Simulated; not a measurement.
`CO[SiH](N)F` → `CO[Si]F` + NH₃ at 500 K and 1 bar (silylene formation by 1,1-elimination).

Calculated with an electronic-structure code (gas phase, PBE0-D4/def2-TZVP geometries, no zero-point term in ΔE). CCSD(T)/CBS is the MP2 limit (def2-TZVPP, def2-QZVPP) plus CCSD(T) − MP2 in def2-TZVPP, frozen cores. This one scheme is used for every species. One conformer a species, not always the lowest.

```json
{"species": "`CO[SiH](N)F`", "CCSD(T)/CBS energy (Eh)": "-560.55584", "H − E (kJ/mol)": "260.6", "S (J/(mol·K))": "422.2"}
{"species": "`CO[Si]F`", "CCSD(T)/CBS energy (Eh)": "-503.96814", "H − E (kJ/mol)": "151.3", "S (J/(mol·K))": "350.4"}
{"species": "NH₃", "CCSD(T)/CBS energy (Eh)": "-56.50880", "H − E (kJ/mol)": "108.2", "S (J/(mol·K))": "211.8"}
```

H − E and S are ideal-gas, rigid-rotor, harmonic terms from PBE0-D4/def2-TZVP, for one conformer and one mirror image of each species. 1 Eh = 2625.50 kJ/mol, R = 8.31446 J/(mol·K).

Problem. By hand: ΔE, ΔH, ΔS and ΔG.

Solution. ΔE = (-503.96814) + (-56.50880) − (-560.55584) = 0.07890 Eh = 207.2 kJ/mol. Δ(H − E) = 151.3 + 108.2 − 260.6 = -1.1, so ΔH = 206.1 kJ/mol. ΔS = 350.4 + 211.8 − 422.2 = 140.0 J/(mol·K). ΔG = 206.1 − 500 × (140.0)/1000 = 136.1 kJ/mol.

Problem. By hand: the equilibrium constant, and the temperature at which ΔG would vanish if ΔH and ΔS stayed fixed.

Solution. log₁₀ K = −ΔG/(RT ln 10) = -14.2. ΔG = 0 at ΔH/ΔS = 1472 K.

The number of gas molecules changes by +1, which sets the sign of ΔS. A doubt of 5 kJ/mol in ΔE shifts log₁₀ K by 0.5 here. Other conformers and mirror images would add mixing entropy, several J/(mol·K) or more a flexible species. These are equilibria of isolated gas molecules and say nothing of rates. Largest T1 diagnostic: 0.014 (customary marks: 0.02 for closed shells, 0.045 for open ones).

Wall-clock times of runs on species here (4 to 11 atoms): PBE0-D4/def2-TZVPP single point (3 runs), 0.46 to 1.5 s each; MP2/def2-QZVPP single point (2 runs), 8.5 to 16 s each; PBE0-D4/def2-TZVP relaxation (3 runs), 2.4 to 30 s each; PBE0-D4/def2-TZVP vibrational analysis (3 runs), 7.5 to 87 s each. They ran on 2 to 4 threads of AMD EPYC 7R13 (where recorded). Some hosts were shared, and the program was a development build.
